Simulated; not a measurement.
Input (r2SCAN/def2-TZVPD):

Input:
```yaml
crystal:
  periodic: [false, false, false]
  atoms:
    - {symbol: Sc, position_ang: [1.78006656, -0.02596765, -0.00707081]}
    - {symbol: Sc, position_ang: [-1.78006656, 0.02596765, 0.00707081]}
    - {symbol: Cl, position_ang: [0.02515653, 1.72560895, -0.00420409]}
    - {symbol: Cl, position_ang: [2.97813245, -0.03873820, 1.92014767]}
    - {symbol: Cl, position_ang: [2.96265020, -0.04792608, -1.94374574]}
    - {symbol: Cl, position_ang: [-0.02515653, -1.72560895, 0.00420409]}
    - {symbol: Cl, position_ang: [-2.96265020, 0.04792608, 1.94374574]}
    - {symbol: Cl, position_ang: [-2.97813245, 0.03873820, -1.92014767]}
basis:
  gaussian:
    orbitals: def2-TZVPD
hamiltonian:
  xc: {name: r2SCAN}
output: {forces: true}
```

Output:

```
Functional definition: r2SCAN
integrals: 0.97 GiB planned
2622 factors; their error is unknown
0.47 GiB of the device are held for the grids
3.69 GiB of device memory are held for the factors and their scratch space
mean field: 3.20 GiB planned
mean field evaluation 1: about -116545.0513 eV, gradient 3.3e1 eV
mean field evaluation 2: about -116544.2525 eV, gradient 3.8e1 eV
mean field evaluation 4: about -116547.6521 eV, gradient 2.1e0 eV
mean field evaluation 8: about -116547.6649 eV, gradient 4.8e-2 eV
mean field evaluation 16: about -116547.6356 eV, gradient 1.9e-4 eV
mean field -116547.63555795 eV, -4283.0466079301 hartree, gradient 7.5e-6 eV, S^2 0.000000; 0 other end points of the search recorded, 0 dependent functions left out
the calculation of the forces begins
reference -116547.63561008 eV, -4283.0466098457 hartree; 72, 72 occupied and 300, 300 virtual orbitals, 2622 factors
Total energy: -116547.63561008 eV, -4283.0466098457 hartree
Atom 0 at     1.780067    -0.025968    -0.007071 Å, force    -0.037383     0.000545     0.000148 eV/Å
Atom 1 at    -1.780067     0.025968     0.007071 Å, force     0.037383    -0.000545    -0.000148 eV/Å
Atom 2 at     0.025157     1.725609    -0.004204 Å, force    -0.001348    -0.092465     0.000225 eV/Å
Atom 3 at     2.978132    -0.038738     1.920148 Å, force    -0.020033     0.000156    -0.055831 eV/Å
Atom 4 at     2.962650    -0.047926    -1.943746 Å, force    -0.019585     0.000422     0.055989 eV/Å
Atom 5 at    -0.025157    -1.725609     0.004204 Å, force     0.001348     0.092465    -0.000225 eV/Å
Atom 6 at    -2.962650     0.047926     1.943746 Å, force     0.019585    -0.000422    -0.055989 eV/Å
Atom 7 at    -2.978132     0.038738    -1.920148 Å, force     0.020033    -0.000156     0.055831 eV/Å
Dipole moment:     0.000000     0.000000    -0.000000 e Å
```
